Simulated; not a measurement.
B III, configuration [He] 2s1. Calculated with a radial shooting solver on a logarithmic mesh with Libxc functionals: non-relativistic Kohn-Sham, revPBE, spin-polarised, spherical densities, point nucleus; open shells are filled with parallel spins first.

Unscreened Slater integrals over Kohn-Sham orbitals (cm^-1). They are taken over the spin-up orbitals.

integral    value
F0(2s,2s)  122160
F0(2s,1s)  170270
G0(2s,1s)   13886
F0(1s,1s)  632660

Time and hardware: the run behind this took 0.05 s (wall time) on one thread (processor not recorded).
